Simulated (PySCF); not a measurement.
Two species compared at the same levels of theory.

First species: C₄H₈O₂SSi.
Structure used (GFN2-xTB), in Å, numbered top down from 1:
```xyz
16
C4H8O2SSi angstrom
O      3.331   -1.017    0.994
C      2.441   -0.418    0.451
O      2.660    0.524   -0.470
Si     0.576   -0.678    0.795
C     -0.475   -0.723   -0.790
C     -1.796   -0.054   -0.425
C     -1.523    1.272    0.259
S     -0.351    1.051    1.656
H      3.613    0.666   -0.611
H      0.410   -1.827    1.679
H      0.011   -0.166   -1.593
H     -0.646   -1.735   -1.152
H     -2.356   -0.700    0.254
H     -2.410    0.121   -1.312
H     -1.068    1.985   -0.428
H     -2.425    1.709    0.682
```

Second species: C4H8O2SSi.
Z-matrix (Å and degrees, GFN2-xTB geometry), rows numbered from 1:
```
C 
C   1  1.5022
O   2  1.2064  1  123.86
C   2  1.5149  1  114.57  3  -177.31
C   4  1.5280  2  113.35  1  -156.01
O   5  1.3967  4  112.27  2   -77.41
Si  6  1.6187  5  120.10  4   -12.40
S   4  1.8318  2  101.81  1    87.06
H   1  1.0864  2  110.23  3     8.56
H   1  1.0874  2  109.77  3   130.18
H   1  1.0891  2  108.96  3  -111.45
H   4  1.0893  2  112.35  1   -28.09
H   5  1.0961  4  109.85  2   162.04
H   5  1.0956  4  109.21  2    42.35
H   7  1.4494  6  112.80  5   102.98
H   7  1.4473  6  109.11  5  -122.50
```

Levels: CAM-B3LYP/def2-SVPD for HOMO energy, LUMO energy, HOMO–LUMO gap and static isotropic polarisability; TDDFT CAM-B3LYP/def2-SVPD for lowest singlet excitation; TDA CAM-B3LYP/def2-SVPD for lowest triplet excitation (Tamm–Dancoff). Geometries: GFN2-xTB. Each structure is a single optimised conformer of the isolated species, non-relativistic unless stated; the electronic structure was computed with PySCF and density fitting.

Q: Which of the two has the higher static isotropic polarisability, and by how much?

A: The first: 97.2 au against 92.9 au, a difference of 4.3 au.

Q: Which of the two has the higher LUMO energy, and by how much?

A: The second: 0.14 eV against 0.05 eV, a difference of 0.09 eV.

Q: Which has the higher T1 energy?

A: The first: 4.19 eV against 3.81 eV, a difference of 0.38 eV.

Q: Which has the higher HOMO energy?

A: The first: -8.20 eV against -8.28 eV, a difference of 0.08 eV.

Q: Which has the higher S1 energy?

A: The first: 4.79 eV against 4.33 eV, a difference of 0.46 eV.

Q: Which has the higher HOMO–LUMO gap?

A: The second: 8.42 eV against 8.25 eV, a difference of 0.17 eV.

On the first: The principal polarisabilities are 86.4, 90.4 and 115.0 au; their mean is the isotropic value. The vertical singlet–triplet gap S1 − T1 is 0.60 eV (TDDFT singlet less Tamm–Dancoff triplet; S1: HOMO−1→LUMO, weight 0.46, beside HOMO→LUMO, weight 0.45; T1: HOMO−1→LUMO, weight 0.57, beside HOMO→LUMO, weight 0.31).

On the second: In wavenumbers S1 is 34900 cm⁻¹ (1 eV = 8065.54 cm⁻¹). The polarisability is 13.76 Å³ as a volume (1 au = 0.148185 Å³), or 1.19 au for each of the 78 electrons.

Cost: of two timed runs behind this (TDDFT CAM-B3LYP/def2-SVPD; inputs of 16 atoms), the shorter took 89 s of wall time and the longer 2.1 min, on one thread of Arm Neoverse N1 or Arm Neoverse V1. The hosts were shared with other jobs, which can slow a run.
